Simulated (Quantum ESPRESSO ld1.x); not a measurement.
Results of a calculation; reference values are marked as such.
Neutral zinc, 30 electrons, occupied as [Ar] 3d10 4s2. Level of theory: Dirac Kohn-Sham, BLYP, spin-unpolarised, spherical densities, point nucleus; speed of light set to 274.072 atomic units (2 times the physical value, a model run) (ld1.x of Quantum ESPRESSO 7.5).

Unscreened Slater integrals over Kohn-Sham orbitals (hartree). Large and small components are both included.

integral,value
"F0(4s1/2,4s1/2)",0.33754
"F0(4s1/2,3d5/2)",0.43723
"G2(4s1/2,3d5/2)",0.045995
"F0(4s1/2,3d3/2)",0.43733
"G2(4s1/2,3d3/2)",0.045771
"F0(4s1/2,3p3/2)",0.44581
"G1(4s1/2,3p3/2)",0.020771
"F0(3d5/2,3d5/2)",1.0418
"F2(3d5/2,3d5/2)",0.46915
"F4(3d5/2,3d5/2)",0.28960
"F0(3d5/2,3d3/2)",1.0429
"F2(3d5/2,3d3/2)",0.46972
"G2(3d5/2,3d3/2)",0.46958
"G4(3d5/2,3d3/2)",0.28988
"F0(3d5/2,3p3/2)",1.1381
"F2(3d5/2,3p3/2)",0.52788
"G1(3d5/2,3p3/2)",0.65081
"G3(3d5/2,3p3/2)",0.39317
"F0(3d3/2,3d3/2)",1.0441
"F2(3d3/2,3d3/2)",0.47028
"F0(3d3/2,3p3/2)",1.1394
"F2(3d3/2,3p3/2)",0.52858
"G1(3d3/2,3p3/2)",0.65157
"G3(3d3/2,3p3/2)",0.39366
"F0(3p3/2,3p3/2)",1.2608
"F2(3p3/2,3p3/2)",0.62811

Timing: the calculation behind this took 1 s of wall time on one thread (processor not recorded).
